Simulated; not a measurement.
Computed with an electronic-structure code on PBE0-D4/def2-TZVP structures; ΔE is electronic, products minus reactants. CCSD(T)/CBS is the MP2 limit (def2-TZVPP, def2-QZVPP) plus CCSD(T) − MP2 in def2-TZVPP, frozen cores. Functionals use def2-TZVPP. B3LYP here is the variant with VWN-RPA as its local correlation; programs differ in this. Elements past krypton have def2 core potentials. For Te outer-core shells are correlated without core-valence functions, which leaves a few kJ/mol of doubt a bond. One conformer a species, not always the lowest.

Consider the ligand exchange at the Si–Te bond: `[SiH3][Te]CCl` + `N[SiH](N)N` → `N[SiH](N)N[SiH3]` + `ClC[TeH]`.

`[SiH3][Te]CCl`:

Z-matrix (Å, degrees):
```
Si
Te 1 2.490
H 1 1.484 2 105.9
H 1 1.486 2 111.2 3 119.5
H 1 1.486 2 111.2 3 -119.5
C 2 2.161 1 93.4 3 179.9
Cl 6 1.765 2 110.3 1 179.4
H 6 1.086 2 109.4 1 60.4
H 6 1.086 2 109.4 1 -61.5
```

`N[SiH](N)N`:

Z-matrix (Å, degrees):
```
Si
N 1 1.716
N 1 1.716 2 123.1
N 1 1.711 2 104.0 3 117.3
H 1 1.491 2 103.6 3 -116.5
H 2 1.006 1 120.2 3 83.5
H 2 1.007 1 121.2 3 -64.5
H 3 1.006 1 120.2 2 -83.5
H 3 1.007 1 121.2 2 64.5
H 4 1.006 1 120.0 2 -171.6
H 4 1.006 1 120.0 2 41.7
```

`N[SiH](N)N[SiH3]`:

Z-matrix (Å, degrees):
```
Si
N 1 1.716
N 1 1.718 2 103.2
N 1 1.714 2 122.9 3 -118.9
H 1 1.487 2 103.9 3 123.3
H 2 1.006 1 120.5 3 -149.8
H 2 1.007 1 122.4 3 58.5
Si 3 1.727 1 125.7 2 25.7
H 3 1.008 1 117.0 2 -163.8
H 4 1.007 1 120.1 2 -82.5
H 4 1.007 1 121.3 2 65.3
H 8 1.489 3 112.4 1 -70.1
H 8 1.489 3 107.1 1 171.5
H 8 1.487 3 112.9 1 51.9
```

`ClC[TeH]`:

Z-matrix (Å, degrees):
```
C
Te 1 2.155
Cl 1 1.766 2 109.0
H 1 1.086 2 109.8 3 -118.6
H 1 1.086 2 109.9 3 118.6
H 2 1.661 1 92.5 3 179.7
```

Problem. Is it downhill or uphill in electronic energy at CCSD(T)/CBS, and by how much? (An estimate is asked.)

Solution. Computed: Uphill: ΔE = +1.1 kcal/mol.

Problem. What do these levels give: PBE-D4, r2SCAN-D4, PBE0-D4, ωB97X-V, B2PLYP, PBE0, B3LYP, CCSD/def2-TZVPP, HF/def2-QZVPP, MP2/def2-QZVPP, HF/CBS(def2), MP2/CBS(def2)? (Estimate.)

Solution. The program gave: PBE-D4 3.2, r2SCAN-D4 1.4, PBE0-D4 2.5, ωB97X-V 0.0, B2PLYP 0.4, PBE0 2.8, B3LYP 0.8, CCSD/def2-TZVPP -0.8, HF/def2-QZVPP -1.9, MP2/def2-QZVPP 1.6, HF/CBS(def2) -1.9, MP2/CBS(def2) 2.3 kcal/mol.

Largest T1 diagnostic among the species: 0.010.

In def2-TZVPP, CCSD(T) changes the Hartree–Fock value by +1.3 kcal/mol (the triples alone add +0.4 kcal/mol) and MP2 changes it by +2.5 kcal/mol. From PBE to PBE0 (25 % exact exchange), in def2-TZVPP and without D4, ΔE moves by −0.8 kcal/mol.

Wall-clock times of runs on species here (6 to 14 atoms): PBE-D4/def2-TZVPP single point (4 runs), 2 to 3.9 s each; PBE0-D4/def2-TZVPP single point (4 runs), 2.2 to 4.7 s each; wB97X-V/def2-TZVPP single point (4 runs), 5.5 to 11 s each; MP2/def2-QZVPP single point (4 runs), 12 to 47 s each; PBE0-D4/def2-TZVP vibrational analysis (3 runs), 71 s to 2.4 min each; CCSD(T)/def2-TZVPP single point (4 runs), 51 s to 17 min each. They ran on 2 to 4 threads of Arm Neoverse V1. The hosts were shared, and the program was a development build.
